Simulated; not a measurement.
The gradient vanishes at this geometry of TiCl3.

```xyz
4

Ti    -0.0002    -0.0003    -0.0002
Cl     2.1468    -0.2621    -0.4316
Cl    -0.9059    -1.0084     1.7399
Cl    -1.2408     1.2707    -1.3081
```
Charge 0, spin multiplicity 2.

Problem. Minimum or saddle, according to B3LYP (VWN5)/def2-TZVP, unrestricted?

Solution. Minimum. Vibrational wavenumbers (cm⁻¹): 86, 102, 102, 358, 493, 493. No other multiplicity that converged ends lower. At this point <S²> = 0.75.
